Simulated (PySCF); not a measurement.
Nuclear quadrupole coupling in `CC(Cl)(Cl)[SiH2]C=O`

C3H6Cl2OSi.
Geometry (GFN2-xTB, Å), atoms numbered from 1 in this order:
```
atom  x, y, z in Å
C1    -1.458    0.855    0.021
C2    -0.873   -0.510   -0.243
Cl3   -1.731   -1.271   -1.623
Cl4   -1.131   -1.556    1.193
Si5    1.013   -0.593   -0.614
C6     1.904    0.260    0.871
O7     1.426    1.153    1.518
H8    -1.338    1.480   -0.861
H9    -0.931    1.315    0.855
H10   -2.518    0.788    0.262
H11    1.294    0.171   -1.828
H12    1.413   -1.993   -0.682
H13    2.926   -0.098    1.114
```

Field gradients from the PBE0/pcSseg-1 density (PySCF, non-relativistic), principal values in atomic units, ordered |Vxx| ≤ |Vyy| ≤ |Vzz|:

```csv
atom,Vxx,Vyy,Vzz
Cl3,-1.8998,-2.0703,3.9701
Cl4,-1.8915,-2.1020,3.9936
O7,0.3702,1.8166,-2.1868
```

Find the asymmetry η = (Vxx − Vyy)/Vzz and the couplings χ = eQV/h (234.96 MHz × Q in barn × V in au), with Q(35Cl) = −0.0817 b, Q(17O) = −0.0256 b.

| atom | environment | nucleus | η | χzz (MHz) | χxx (MHz) | χyy (MHz) |
| --- | --- | --- | --- | --- | --- | --- |
| Cl3 | alkyl chlorine | 35Cl | 0.04 | -76.21 | 36.47 | 39.74 |
| Cl4 | alkyl chlorine | 35Cl | 0.05 | -76.66 | 36.31 | 40.35 |
| O7 | carbonyl oxygen | 17O | 0.66 | 13.15 | -2.23 | -10.93 |

The gradient is axial or nearly so (η below 0.05) at Cl3. 

What is Vzz at Cl4 in SI units (1 au = 9.71736 × 10²¹ V/m²)?

3.9936 au = 38.807 × 10²¹ V/m².

What couplings would deuterons (Q(2H) = 0.00286 b) have in place of the hydrogens, at this geometry?

```
atom  bonded to  bond length (Å)  Vzz (au)     η  χzz (kHz)
  H8         C1            1.088    0.3104  0.05        209
  H9         C1            1.088    0.2994  0.04        201
 H10         C1            1.089    0.3081  0.04        207
 H11        Si5            1.462    0.1618  0.02        109
 H12        Si5            1.458    0.1643  0.02        110
 H13         C6            1.110    0.2667  0.00        179
```

Isolated species at its GFN2-xTB geometry (one conformer only). GFN2-xTB bond lengths can be off by several hundredths of an ångström, more for odd bonds, and the gradients follow them. The small basis limits the accuracy of the gradients.

The PBE0/pcSseg-1 NMR shielding run behind this (13 atoms in its input) took 31 s of wall time on one thread of Arm Neoverse V1, with a peak memory of 0.76 GiB. The host was shared, so the time is rough.
